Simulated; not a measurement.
Results of a calculation; reference values are marked as such.
Rf, configuration [Rn] 5f14 6d2 7s2.

Level of theory: Dirac Kohn-Sham, PBE, spin-unpolarised, spherical densities, finite nucleus; open shells fill j = l - 1/2 first; Fermi nuclear charge, rms radius 5.95 fm (estimated from 0.836 A^(1/3) + 0.57 fm) (a radial shooting solver on a logarithmic mesh with Libxc functionals).

Energy parts (hartree):
| part | energy |
|---|---|
| total | -38713.0196 |
| kinetic | 51354.8647 |
| electron-nucleus | -103616.1705 |
| Hartree | 14154.0175 |
| exchange-correlation | -605.7313 |

Orbitals (lengths in bohr, moments of r in powers of bohr):
| orbital | occ. | eigenvalue (hartree) | <r> |
|---|---|---|---|
| 1s1/2 | 2 | -5774.066 | 0.01125 |
| 2s1/2 | 2 | -1132.767 | 0.04625 |
| 2p1/2 | 2 | -1099.349 | 0.03662 |
| 2p3/2 | 4 | -835.0631 | 0.04863 |
| 3s1/2 | 2 | -296.6884 | 0.1214 |
| 3p1/2 | 2 | -280.8291 | 0.1130 |
| 3p3/2 | 4 | -218.0233 | 0.1344 |
| 3d3/2 | 4 | -193.1442 | 0.1151 |
| 3d5/2 | 6 | -181.4773 | 0.1211 |
| 4s1/2 | 2 | -80.80430 | 0.2612 |
| 4p1/2 | 2 | -73.27663 | 0.2575 |
| 4p3/2 | 4 | -55.93028 | 0.2977 |
| 4d3/2 | 4 | -44.11287 | 0.2903 |
| 4d5/2 | 6 | -41.11133 | 0.3016 |
| 4f5/2 | 6 | -25.54431 | 0.2826 |
| 4f7/2 | 8 | -24.69148 | 0.2879 |
| 5s1/2 | 2 | -19.09750 | 0.5260 |
| 5p1/2 | 2 | -15.89707 | 0.5391 |
| 5p3/2 | 4 | -11.25058 | 0.6223 |
| 5d3/2 | 4 | -6.57703 | 0.6731 |
| 5d5/2 | 6 | -5.89832 | 0.7007 |
| 6s1/2 | 2 | -2.79126 | 1.145 |
| 6p1/2 | 2 | -1.79565 | 1.262 |
| 6p3/2 | 4 | -1.04845 | 1.544 |
| 5f5/2 | 6 | -0.66983 | 0.9303 |
| 5f7/2 | 8 | -0.56033 | 0.9612 |
| 7s1/2 | 2 | -0.20675 | 3.317 |
| 6d3/2 | 2 | -0.08848 | 2.717 |
| 6d5/2 | 0 | -0.05782 | 3.085 |

The highest occupied level is 6d3/2 at -2.408 eV. Summed over all electrons, <r^2> = 87.66 bohr^2, which gives a Langevin (diamagnetic) susceptibility term of -69.4 x 10^-6 cm^3/mol.

The run behind this took 2.9 s (wall time) on one thread (processor not recorded).
